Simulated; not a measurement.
Lr II, 102 electrons, occupied as [Rn] 5f14 7s2. Method: scalar-relativistic Kohn-Sham, PBEsol, spin-unpolarised, spherical densities, finite nucleus; Fermi nuclear charge, rms radius 5.95 fm (estimated from 0.836 A^(1/3) + 0.57 fm); computed with a radial shooting solver on a logarithmic mesh with Libxc functionals.

Normalised radial functions P(r) = r R(r), r in bohr:

| r | 5s | 6d | 7p |
|---|---|---|---|
| 0.0007957 | 0.1983 | 0.0000 | 0.0007 |
| 0.001105 | 0.2364 | 0.0000 | 0.0012 |
| 0.001533 | 0.2764 | 0.0000 | 0.0020 |
| 0.002129 | 0.3143 | 0.0001 | 0.0034 |
| 0.002955 | 0.3430 | 0.0002 | 0.0055 |
| 0.004069 | 0.3509 | 0.0004 | 0.0088 |
| 0.005649 | 0.3224 | 0.0010 | 0.0140 |
| 0.007842 | 0.2373 | 0.0024 | 0.0216 |
| 0.01089 | 0.0798 | 0.0053 | 0.0318 |
| 0.01511 | -0.1447 | 0.0116 | 0.0436 |
| 0.02081 | -0.3779 | 0.0236 | 0.0529 |
| 0.02889 | -0.5106 | 0.0455 | 0.0524 |
| 0.0401 | -0.3719 | 0.0788 | 0.0314 |
| 0.05567 | 0.0999 | 0.1159 | -0.0139 |
| 0.07728 | 0.6271 | 0.1301 | -0.0631 |
| 0.1073 | 0.5940 | 0.0786 | -0.0662 |
| 0.1477 | -0.2369 | -0.0476 | 0.0072 |
| 0.2051 | -0.9987 | -0.1696 | 0.0954 |
| 0.2847 | -0.3662 | -0.1252 | 0.0591 |
| 0.3952 | 1.1505 | 0.1072 | -0.0942 |
| 0.5487 | 1.6520 | 0.2736 | -0.1334 |
| 0.7616 | 0.9121 | 0.1221 | 0.0534 |
| 1.049 | 0.2390 | -0.2400 | 0.2352 |
| 1.456 | 0.0260 | -0.5541 | 0.1808 |
| 2.021 | 0.0010 | -0.6563 | -0.1026 |
| 2.806 | 0.0000 | -0.5653 | -0.4152 |
| 3.895 | 0.0000 | -0.3696 | -0.5456 |
| 5.407 | 0.0000 | -0.1684 | -0.4198 |
| 7.446 | 0.0000 | -0.0499 | -0.1993 |
| 10.34 | 0.0000 | -0.0075 | -0.0498 |
| 14.35 | 0.0000 | -0.0005 | -0.0057 |

5s: eigenvalue -505.52 eV, 4 radial nodes at r = 0.0123, 0.0526, 0.137, 0.309 bohr, <r> = 0.535 bohr, 90 % of the charge inside 0.753 bohr. 6d (empty): eigenvalue -8.107 eV, 3 radial nodes at r = 0.133, 0.345, 0.856 bohr, <r> = 2.64 bohr, 90 % of the charge inside 4.15 bohr. 7p (empty): eigenvalue -5.930 eV, 5 radial nodes at r = 0.0510, 0.144, 0.326, 0.708, 1.82 bohr, <r> = 4.46 bohr, 90 % of the charge inside 6.50 bohr.

The calculation behind this needed 0.26 s on one thread (processor not recorded).
